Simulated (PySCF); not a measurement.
# [Cm(H2O)2]3+: from a saddle point downhill

PySCF 2.14.0, UKS PBE0, Cm Stuttgart RSC 1997 with ECP60, O def2-SVP, H def2-SVP; non-relativistic Hamiltonian with scalar-relativistic core potentials where named; density fitting; no spin-orbit coupling. Relaxed within the symmetry of its start, the geometry (D2d) is

```xyz
7

Cm    0.0000    0.0000    0.0000
O     0.0000    0.0000    2.3110
H     0.5473    0.5473    2.9304
H    -0.5473   -0.5473    2.9304
O     0.0000    0.0000   -2.3110
H     0.5473   -0.5473   -2.9304
H    -0.5473    0.5473   -2.9304
```

and its lowest harmonic modes are -71, -71, 131, 388, 409, 636 cm⁻¹ (negative: unstable). It was moved along the lowest mode and relaxed again.

**Question.** Where does it end, and how much lower?

**Answer.** In nearly C2, 0.310 eV lower, after 18 steps:
```xyz
7

Cm    1.2025    0.0470   -0.0019
O    -0.1797    0.0318    1.7898
H    -0.0494    0.4902    2.6610
H    -1.0337   -0.4576    1.9153
O    -0.1821   -0.0489   -1.7896
H    -0.0387   -0.5346   -2.6439
H    -1.0505    0.4097   -1.9308
```

**Question.** How do the contacts change?

**Answer.** 
```csv
contact,saddle (Å),end (Å)
Cm1–O2 (H2O),2.311,2.263
Cm1–O5 (H2O),2.311,2.263
```


**Question.** Is the end a minimum?

**Answer.** No, 1 of the modes stay unstable (below −25 cm⁻¹); lowest modes -66, 64, 134, 419, 428, 645 cm⁻¹.

Open shells may have lower solutions than the one found.

State: octet.

Run times: 4 timed runs behind this (inputs of 7 atoms) needed 29 s to 4 min of wall time each, on 4 threads of Arm Neoverse V2. The hosts were shared with other jobs, which can slow a run.
